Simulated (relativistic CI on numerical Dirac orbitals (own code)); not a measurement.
## Ions with 32 electrons, Cm LXV to Lr LXXII

These numbers are calculated, not measured: Dirac-Coulomb-Breit CI, orbitals from a KLI potential per configuration, model QED, unscaled Slater integrals (own radial code, finite nucleus).

Configuration list (outside the closed core [Ar] 3d10): 4s2 4p2, 4s 4p3, 4p4, 4s2 4p 4d, 4s 4p2 4d, 4s2 4p 4f, 4s2 4d2, 4s 4d3. Double excitations out of closed p, d and f shells are left out; levels of such configurations are missing from the list, as are those of other unlisted configurations, and high levels can miss mixing partners.

Energies above each ion's lowest level, in eV. Levels are followed by their leading LS label, which can pass from one level to another where the coupling changes.

| Ion | 4s2 4p2 3P_0 | 4s2 4p2 3P_1 | 4s2 4p2 1D_2 | 4s 4p3 3P°_2 | 4s2 4p 4d 3F°_2 |
| --- | --- | --- | --- | --- | --- |
| Cm LXV | 0 | 387.14 | 393.3 | 548.02 | 622.11 |
| Bk LXVI | 0 | 410.4 | 416.62 | 574.51 | 649.08 |
| Cf LXVII | 0 | 434.87 | 441.15 | 602.22 | 677.27 |
| Es LXVIII | 0 | 460.61 | 466.96 | 631.24 | 706.75 |
| Fm LXIX | 0 | 487.69 | 494.1 | 661.58 | 737.58 |
| Md LXX | 0 | 516.19 | 522.65 | 693.38 | 769.84 |
| No LXXI | 0 | 546.17 | 552.69 | 726.67 | 803.59 |
| Lr LXXII | 0 | 577.69 | 584.27 | 761.44 | 838.91 |

The lowest level keeps the configuration 4s2 4p2 and J = 0 throughout.

Between Z = 100 and 103 the energy of 4s2 4p2 3P_1 follows a local power law Z^5.7. For orientation: electrostatic splittings inside a shell grow about linearly with the screened charge, excitations that change n as its square, and fine structure as its fourth power; written in Z itself the exponents are larger, since the screened charge grows faster in proportion.

Run times: 8 timed runs behind this took 0.49 to 0.53 s of wall time each (median 0.5 s), on one thread of Intel Xeon Platinum 8259CL (Skylake/Cascade Lake). The hosts were shared with other jobs, which can slow a run.
